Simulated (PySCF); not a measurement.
B(H)(Cl)2(OH2) (BCl₂H₃O), SMILES ClBCl.O (of its parts, which are bonded in the computed structure), neutral, multiplicity 1. Atoms are numbered in the order given.

```xyz
7

B      0.6090    -0.1647     0.0000
H      1.8106    -0.3042     0.0000
Cl    -0.0944     0.5331    -1.5496
Cl    -0.0944     0.5331     1.5496
O     -0.0457    -1.7069     0.0000
H     -0.6400    -1.6715    -0.7886
H     -0.6400    -1.6715     0.7886
```
Charge 0, spin multiplicity 1.

The structure is a stationary point at PBE-D3(BJ)/def2-SVP.

Level of theory: PySCF with PBE-D3(BJ)/def2-SVP.

Frequencies are harmonic and unscaled.

Give all harmonic wavenumbers and intensities. (Estimate from the structure and the level; the computed values follow.)


```
mode  ν (cm⁻¹)  IR (km/mol)  moving atoms (share of kinetic energy)
----  --------  -----------  --------------------------------------
1          218         42.3                                  H 97 %
2          227          1.0                         Cl 73 %, O 18 %
3          253          1.0                 O 45 %, Cl 31 %, H 19 %
4          347         20.0         O 36 %, Cl 34 %, H 17 %, B 12 %
5          538        179.3                          B 66 %, O 24 %
6          610         41.8                 B 47 %, Cl 26 %, H 21 %
7          631        118.8                 B 41 %, H 32 %, Cl 21 %
8          798        206.5                  H 65 %, B 23 %, O 10 %
9          877         17.1                          H 79 %, B 13 %
10         995        119.5                          H 86 %, B 11 %
11        1060        182.4                          H 71 %, B 27 %
12        1533         77.0                                  H 94 %
13        2597        126.5                           H 91 %, B 9 %
14        3496         41.7                                  H 96 %
15        3579        177.9                                  H 93 %
```
